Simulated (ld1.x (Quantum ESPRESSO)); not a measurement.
# Rh (Z = 45): TM pseudisation with revPBE, scalar-relativistic reference atom.

rhodium (Rh), norm-conserving Troullier–Martins (Kleinman–Bylander form), made with ld1.x (Quantum ESPRESSO) 7.5 (revPBE, scalar-relativistic). Core [Kr], reference 4d8 5s1 5p0. Waves: 5s (bound): rc 2.15 bohr; 4d (bound): rc 2.10 bohr; 5p (bound, empty): rc 3.65 bohr. Local part: the p channel. Core correction: Bessel-smoothed model core inside 1.90 bohr.

All-electron outer shells of the reference configuration (revPBE, scalar-relativistic, ld1.x):

| shell | level (eV) | outermost node (bohr) | outermost maximum (bohr) |
| --- | --- | --- | --- |
| 4s | -82.43 | 0.47 | 0.88 |
| 4p | -50.36 | 0.47 | 0.94 |
| 4d | -5.88 | 0.46 | 1.14 |
| 5s | -4.19 | 1.19 | 2.63 |
| 5p | -0.82 | 1.35 | 3.98 |

(1) Estimate the cutoffs (Ry, on a coarse ladder) from which the occupation-weighted sum of valence levels, in a spherical-Bessel basis at the reference potential, stays within 10 and 1 mRy of its value at 400 Ry.

(2) Does the potential have ghost states?

(3) Which valence shell sets the plane-wave cutoff?

(4) Tests: 4d8 5s0 5p0; 4d7 5s0 5p0; 4d6 5s0 5p0; 4d9 5s0 5p0; 4d8.5 5s0.5 5p0; 4d8 5s0 5p1; 4d7 5s2 5p0. Which has the largest error in its energy relative to the reference configuration, and how large is it?

Answers

(1) 45 Ry and 55 Ry.

(2) No extra level below or beside the all-electron valence levels (s, d, p, f tested). The logarithmic derivative shows an extra or strongly shifted pseudo pole above the reference energy (s near 1.38 Ry).

(3) 4d: its level needs 45 Ry to come within 1 mRy, against 18 Ry for 5s.

(4) 4d6 5s0 5p0, with -946 meV (all-electron minus pseudo) on +59.18 eV.

Cost: the calculation behind this needed 2.3 s of wall time on one thread (processor not recorded).
